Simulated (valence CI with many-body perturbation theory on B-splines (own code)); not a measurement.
# E1 line list for Mt75+

Computed by relativistic CI+MBPT: six valence electrons over a frozen Dirac-Fock core [Ar] 3d10, a basis of 9 s, 9 p, 8 d, 6 f, 3 g, 1 h functions for each j, with the one-electron correlation potential Σ1, the two-electron term Σ2, the three-electron term Σ3, Breit, model QED; selected CI, second order for the rest, scaled by the run's own slope (own B-spline code, finite nucleus).

No measured spectrum was set against this ion. As an estimate, large intervals hold to a few tenths of a per cent, small ones and those within an open d or f shell to about a per cent. Among the levels kept, up to 890 cm⁻¹ of a level comes from second order outside the variational space, and about a tenth of that is noise between levels of different J, which matters for small intervals.

Lines 151 to 171 of 171 in falling wavelength, among levels below 1119.5 eV, chosen from the strongest by gf and those to the six lowest levels. Wavelengths and rates use the calculated energies. Electric multipoles are in the length gauge with retardation, E1 and E2 with the static RPA response of the core. Weak lines are less certain than strong ones. Lines between different terms over intervals too small for the method are left out, as are lines whose strength nearly cancels. The highest levels of a list are the least certain.

Levels are named by their leading jj configuration (3d3/2^4 stands for four electrons in 3d with j = 3/2), which in mixed levels can hold well under half, so a name can repeat and another be missing. Letters in brackets count levels of one name in rising energy.

| λ vac (Å) | Upper | Lower | A (s⁻¹) | S (a.u.) |
| --- | --- | --- | --- | --- |
| 20.36 | (4s^2 4p1/2^2 4d5/2^2) J=4 | (4s^2 4p1/2^2 4p3/2 4d3/2) J=3 | 1.47e+09 | 5.50e-05 |
| 20.22 | (4s^2 4p1/2^2 4d5/2^2) J=2 | (4s^2 4p1/2^2 4p3/2 4d3/2) J=3 | 2.20e+09 | 4.49e-05 |
| 20.21 | (4s^2 4p1/2^2 4d5/2^2) J=2 | (4s^2 4p1/2^2 4p3/2 4d3/2) J=1 | 2.98e+08 | 6.08e-06 |
| 19.98 | (4s^2 4p1/2^2 4d5/2^2) J=2 | (4s^2 4p1/2^2 4p3/2 4d3/2) J=2 | 1.12e+09 | 2.21e-05 |
| 19.74 | (4s^2 4p1/2^2 4d5/2^2) J=0 | (4s^2 4p1/2^2 4p3/2 4d3/2) J=1 | 1.07e+09 | 4.06e-06 |
| 12.29 | (4s 4p1/2^2 4p3/2^3) J=2 | (4s^2 4p1/2^2 4p3/2^2) J=2 | 1.05e+13 | 4.82e-02 |
| 12.22 | (4s 4p1/2^2 4p3/2^3) J=1 | (4s^2 4p1/2^2 4p3/2^2) J=0 | 6.11e+12 | 1.65e-02 |
| 12.04 | (4s 4p1/2^2 4p3/2^3) J=1 | (4s^2 4p1/2^2 4p3/2^2) J=2 | 1.37e+13 | 3.55e-02 |
| 11.84 | (4s^2 4p1/2^2 4d3/2 4f5/2) J=2 | (4s^2 4p1/2^2 4p3/2^2) J=2 | 1.87e+11 | 7.67e-04 |
| 11.76 | (4s^2 4p1/2^2 4d3/2 4f5/2) J=1 | (4s^2 4p1/2^2 4p3/2^2) J=0 | 2.23e+07 | 5.37e-08 |
| 11.71 | (4s^2 4p1/2^2 4d3/2 4f5/2) J=3 | (4s^2 4p1/2^2 4p3/2^2) J=2 | 8.40e+10 | 4.66e-04 |
| 11.68 | (4s^2 4p1/2 4p3/2^2 4d3/2) J=1 | (4s^2 4p1/2^2 4p3/2^2) J=0 | 5.96e+11 | 1.41e-03 |
| 11.59 | (4s^2 4p1/2^2 4d3/2 4f5/2) J=1 | (4s^2 4p1/2^2 4p3/2^2) J=2 | 2.53e+11 | 5.83e-04 |
| 11.52 | (4s^2 4p1/2 4p3/2^2 4d3/2) J=2 [a] | (4s^2 4p1/2^2 4p3/2^2) J=2 | 1.64e+10 | 6.18e-05 |
| 11.51 | (4s^2 4p1/2 4p3/2^2 4d3/2) J=1 | (4s^2 4p1/2^2 4p3/2^2) J=2 | 1.55e+12 | 3.49e-03 |
| 11.44 | (4s^2 4p1/2 4p3/2^2 4d3/2) J=3 [a] | (4s^2 4p1/2^2 4p3/2^2) J=2 | 5.75e+11 | 2.98e-03 |
| 11.28 | (4s^2 4p1/2 4p3/2^2 4d3/2) J=2 [b] | (4s^2 4p1/2^2 4p3/2^2) J=2 | 1.55e+12 | 5.49e-03 |
| 11.22 | (4s^2 4p1/2^2 4d3/2 4f7/2) J=3 | (4s^2 4p1/2^2 4p3/2^2) J=2 | 6.12e+10 | 2.98e-04 |
| 11.15 | (4s^2 4p1/2^2 4d3/2 4f7/2) J=2 | (4s^2 4p1/2^2 4p3/2^2) J=2 | 2.76e+09 | 9.44e-06 |
| 11.14 | (4s^2 4p1/2 4p3/2^2 4d3/2) J=3 [b] | (4s^2 4p1/2^2 4p3/2^2) J=2 | 3.11e+13 | 1.49e-01 |
| 11.10 | (4s^2 4p1/2 4p3/2^2 4d3/2) J=2 [c] | (4s^2 4p1/2^2 4p3/2^2) J=2 | 3.86e+13 | 1.31e-01 |

The calculation behind this needed 12 min of wall time on one thread of Intel Xeon at 2.3 GHz. The host was shared with other jobs, which can slow a run.
